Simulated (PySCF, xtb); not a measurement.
sulfolane (C4H8O2S), SMILES O=S1(=O)CCCC1.

Coordinates come from a PBE0-D3(BJ)/def2-SVP optimisation. Other conformers were not sampled.

Computed with PySCF with IEF-PCM-PBE0/def2-SVP.

The values are the electrostatic part of the solvation free energy, E(continuum) − E(gas) at the gas-phase geometry, in a cavity of scaled van der Waals radii (PySCF's table); cavitation and dispersion terms are not included. In vacuum the orbital gap is 8.97 eV. The dipole moment in vacuum is 5.06 D.

| solvent | ε | ΔG(elec) (kcal/mol) | dipole (D) | gap (eV) |
|---|---|---|---|---|
| water | 78.36 | -10.3 | 6.39 | 9.49 |
| chlorobenzene | 5.70 | -7.9 | 6.08 | 9.38 |
| toluene | 2.37 | -5.0 | 5.70 | 9.24 |

For comparison, GFN2-xTB/ALPB(water) (xtb, at the GFN2-xTB geometry, all terms of that model) gives -12.2 kcal/mol.
